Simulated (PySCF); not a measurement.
BCl2H4N, neutral, multiplicity 1. Atoms are numbered in the order given.

```xyz
8

B     -0.5491     0.2109     0.0000
H     -1.7466     0.3748     0.0000
Cl     0.0795    -0.5677     1.5552
Cl     0.0795    -0.5677    -1.5552
N      0.1314     1.6917     0.0000
H      1.1525     1.5957     0.0000
H     -0.1415     2.2171     0.8359
H     -0.1415     2.2171    -0.8359
```

Geometry: B3LYP-D3(BJ)/def2-SVP.

Method: TDDFT-CAM-B3LYP/def2-SVPD (PySCF).

Vertical excitations. The molecule is in vacuum. State labels are in the subgroup Cs.

```csv
state,symmetry,energy (eV),λ (nm),f,main pairs
S1,A',6.78,183,0.031,HOMO→LUMO 96 %
S2,A",6.92,179,0.013,HOMO−1→LUMO 95 %
S3,A",7.36,169,0.001,HOMO−2→LUMO 91 %
S4,A',7.55,164,0.101,HOMO−3→LUMO 93 %
S5,A',8.23,151,0.046,"HOMO→LUMO+3 46 %, HOMO→LUMO+1 18 %, HOMO→LUMO+5 12 %"
S6,A",8.25,150,0.022,"HOMO−1→LUMO+3 29 %, HOMO→LUMO+2 16 %, HOMO−1→LUMO+1 16 %, HOMO−1→LUMO+5 13 %"
S7,A',8.37,148,0.130,"HOMO→LUMO+1 75 %, HOMO→LUMO+3 16 %"
S8,A",8.49,146,0.014,"HOMO→LUMO+2 53 %, HOMO−1→LUMO+3 17 %, HOMO→LUMO+4 13 %"
S9,A",8.51,146,0.045,"HOMO−1→LUMO+1 55 %, HOMO→LUMO+2 15 %"
S10,A',8.57,145,0.031,"HOMO−1→LUMO+2 46 %, HOMO−1→LUMO+4 14 %, HOMO−3→LUMO+3 11 %"
T1,A',6.64,187,0,HOMO→LUMO 94 %
T2,A",6.86,181,0,HOMO−1→LUMO 94 %
T3,A",7.22,172,0,HOMO−2→LUMO 90 %
T4,A',7.37,168,0,HOMO−3→LUMO 89 %
```
Triplets are in the Tamm–Dancoff approximation, which puts them higher than full response would, so one can lie above its singlet here.
